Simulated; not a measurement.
Cost and result up the ladder for SiH2Me(NHtBu) (C₅H₁₅NSi) (22 atoms). Charge 0, multiplicity 1. Geometry: r2SCAN-D4/def2-SVP.

Cartesian coordinates in Å:
```
Si -1.241 -0.406 1.347
H -2.577 -0.131 0.731
H -1.118 -1.906 1.408
C -1.183 0.280 3.091
H -1.996 -0.141 3.703
H -1.295 1.376 3.087
H -0.231 0.033 3.589
N 0.027 0.386 0.455
C 0.503 0.084 -0.902
C -0.688 -0.346 -1.762
C 1.127 1.357 -1.488
C 1.551 -1.042 -0.871
H 0.770 0.775 1.033
H -0.363 -0.553 -2.793
H -1.153 -1.268 -1.372
H -1.456 0.442 -1.788
H 0.384 2.169 -1.515
H 1.503 1.185 -2.510
H 1.977 1.692 -0.870
H 1.117 -1.963 -0.450
H 2.408 -0.752 -0.241
H 1.934 -1.270 -1.880
```

The program on 2 threads of AMD EPYC 7R13 on a shared host and a share (18 GiB) of an NVIDIA H100 80GB HBM3. Times are rough, and most runs start from the orbitals of an earlier one. PBE0-D4/def2-TZVP serves as the yardstick here, not as an exact answer. Differences are given only for rows in sets of like size (and for xTB, whose basis is part of the method), since another set adds its own error. Binding counts from free atoms at the same level (Si triplet, H doublet, C triplet, N quartet; other spins of the atoms weren't run), without zero-point energy or a counterpoise term.

LC-ωPBE has ω = 0.4 bohr⁻¹. B3LYP takes the VWN-RPA correlation. Correlated methods freeze 11 core orbitals. The rows differ in basis, and correlated rows in double-zeta sets carry the largest basis error.

Correlated methods converge slowly with the basis, most of all in double-zeta sets.

```csv
level,functions,binding energy per atom (eV),difference from PBE0-D4/def2-TZVP (eV)
MP2/def2-TZVP,313,3.82,-0.13
CCSD(T)/def2-SVP,177,3.76,–
PBE-D4/def2-TZVP,313,3.98,0.04
B3LYP-D4/6-31G,97,3.83,–
LC-ωPBE/def2-TZVP,313,3.92,-0.03
PBE0-D4/def2-SVP,177,3.97,–
PBE0-D4/def2-TZVP,313,3.94,0.00
r2SCAN-D4/def2-TZVP,313,3.93,-0.01
PBE-D4/def2-SVP,177,4.01,–
BLYP-D4/def2-TZVP (with forces),313,3.91,-0.03
HF/6-31G,97,2.76,–
```

(1) Estimate how long each takes.

Answers

(1) PBE-D4/def2-SVP 1.5 s; HF/6-31G 1.6 s; LC-ωPBE/def2-TZVP 1.7 s; PBE0-D4/def2-SVP 1.7 s; MP2/def2-TZVP 1.8 s; PBE-D4/def2-TZVP 1.9 s; PBE0-D4/def2-TZVP 1.9 s; r2SCAN-D4/def2-TZVP 2 s; BLYP-D4/def2-TZVP (with forces) 2.4 s; B3LYP-D4/6-31G 2.7 s; CCSD(T)/def2-SVP 3.4 s. On shared hardware such times vary by a factor of up to 3.
